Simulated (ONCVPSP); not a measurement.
## Cm (Z = 96): one change to an ONCV potential, before and after

Cm, optimised norm-conserving Vanderbilt (ONCV), made with ONCVPSP 4.0.1 (PBEsol, fully relativistic). Core [Xe] 4f14, reference 5d10 5f7 6s2 6p6 6d1 7s1.5 7p0.5. Waves: 6s+7s: rc 2.20 bohr, ncon 4, nbas 8, qcut 4.8 1/bohr, 2 projectors; 6p+7p: rc 3.25 bohr, ncon 3, nbas 6, qcut 4.4 1/bohr, 2 projectors; 5d+6d: rc 1.40 bohr, ncon 4, nbas 8, qcut 12 1/bohr, 2 projectors; 5f: rc 1.50 bohr, ncon 3, nbas 7, qcut 13.4 1/bohr, 2 projectors, debl 1.4 Ha. Local part: polynomial inside 1.25 bohr (lpopt 3, dvloc0 3 Ha). Core correction: polynomial model core, fcfact 0.15.

Open shells are filled in proportion to 2j + 1.

Change: local potential polynomial inside 0.95 bohr (lpopt 2, dvloc0 3 Ha).

Cutoffs: the cutoffs (Ha) at which the residual kinetic energy of the hardest occupied pseudo-wave falls to 1 and 0.1 mHa per electron; they do not see the model core or the augmentation charge, which bear on the density cutoff. Errors are all-electron minus pseudo energies relative to the spin-unpolarised reference configuration.

**Question.** What does the change do?

**Answer.** The potential gets neither clearly harder nor softer (58 Ha and 66 Ha → 58 Ha and 66 Ha); the bound ghosts move from p to s; the lowest positive-energy flag moves from s at 36.5 eV to p3/2 at 20.5 eV; the errors of the 4 common tests hardly move; the range in which the s phases agree widens (upper end 1.1 → at the end of the scan); the range in which the p3/2 phases agree narrows (upper end 1.7 → 0.7). In the separable form a ghost depends on how the local part lies against the semilocal potential of the channel, so the choice of the local part can create or remove one.

```tsv
quantity	base	changed
cutoff, loose	58 Ha	58 Ha
cutoff, tight	66 Ha	66 Ha
bound ghosts	p1/2	s
GHOST(+) flags under 300 eV	s at 36.5 eV, p3/2 at 58.7 eV	p3/2 at 20.5 eV
error for 5d10 5f7 6s2 6p6 6d1 7s2 7p0, meV [ΔE -1.73 eV]	-0.1	-0.1
error for 5d10 5f7 6s2 6p6 6d1 7s1 7p0, meV [ΔE 5.46 eV]	0.0	0.0
error for 5d10 5f7 6s2 6p6 6d1 7s0 7p0, meV [ΔE 18.27 eV]	-0.9	-0.8
error for 5d10 5f7 6s2 6p6 6d1 7s1.5 7p0, meV [ΔE 1.20 eV]	0.0	0.0
s: phases at 2.23 bohr within 0.05 rad from the reference energy up to (Ha; the scan ends near 5)	1.1	to the end of the scan
p3/2: phases at 3.30 bohr within 0.05 rad from the reference energy up to (Ha; the scan ends near 5)	1.7	0.7
p1/2: phases at 3.30 bohr within 0.05 rad from the reference energy up to (Ha; the scan ends near 5)	2.0	2.0
d5/2: phases at 1.42 bohr within 0.05 rad from the reference energy up to (Ha; the scan ends near 5)	to the end of the scan	to the end of the scan
d3/2: phases at 1.42 bohr within 0.05 rad from the reference energy up to (Ha; the scan ends near 5)	to the end of the scan	to the end of the scan
f7/2: phases at 1.52 bohr within 0.05 rad from the reference energy up to (Ha; the scan ends near 5)	to the end of the scan	to the end of the scan
f5/2: phases at 1.52 bohr within 0.05 rad from the reference energy up to (Ha; the scan ends near 5)	to the end of the scan	to the end of the scan
rms error of d²Exc/dni dnj with the model core, mHa	2.56	2.56
```

 A true bound ghost makes a file unfit for plane-wave use even where its test errors are small: the radial tests pick states by their node count and pass the ghost by.

Two timed runs behind this needed 17 s of wall time each, on one thread (processor not recorded).
